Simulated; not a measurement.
Reaction (ligand exchange at the Si–N bond): `C[SiH](N)[AlH2]` + `N[SiH3]` → `C[SiH]([AlH2])N[SiH3]` + NH₃

Computed with an electronic-structure code on PBE0-D4/def2-TZVP structures; ΔE is electronic, products minus reactants. CCSD(T)/CBS is the MP2 limit (def2-TZVPP, def2-QZVPP) plus CCSD(T) − MP2 in def2-TZVPP, frozen cores. This one scheme is used for every species. One conformer a species, not always the lowest. Close contacts that the SMILES don't draw, and that count in the energies: H···Al 2.00 Å in `C[SiH]([AlH2])N[SiH3]`.

```json
{"species": "`C[SiH](N)[AlH2]`", "CCSD(T)/def2-TZVPP energy (Eh)": "-628.57941"}
{"species": "`N[SiH3]`", "CCSD(T)/def2-TZVPP energy (Eh)": "-346.74578"}
{"species": "`C[SiH]([AlH2])N[SiH3]`", "CCSD(T)/def2-TZVPP energy (Eh)": "-918.86204"}
{"species": "NH₃", "CCSD(T)/def2-TZVPP energy (Eh)": "-56.47595"}
```

(1) Work out ΔE.

Largest T1 diagnostic among the species: 0.011.

Results:

(1) ΔE = (-918.86204) + (-56.47595) − (-628.57941) − (-346.74578) = -0.01280 Eh = -33.6 kJ/mol. CCSD(T)/CBS gives -34.2 kJ/mol.

The D4 term adds −12.5 kJ/mol with B3LYP and −7.0 kJ/mol with PBE0; it sums over pairs of atoms, weighted by their polarisabilities, and B3LYP, whose exchange is more repulsive, gets the larger term. In def2-TZVPP, CCSD(T) changes the Hartree–Fock value by −25.4 kJ/mol (the triples alone add −4.3 kJ/mol) and MP2 changes it by −25.9 kJ/mol.

B3LYP here is the variant with VWN-RPA as its local correlation; programs differ in this.

Wall times of runs on species here (4 to 15 atoms): PBE0-D4/def2-TZVPP single point (4 runs), 0.46 to 3 s each on 2 to 4 threads, plus one NVIDIA H100 GPU for one of the runs; CCSD(T)/def2-QZVPP single point (2 runs), 10 to 49 s each on 2 to 4 threads. They ran on various AMD EPYC and Arm Neoverse processors. The hosts and some GPUs were shared, and the program was a development build.
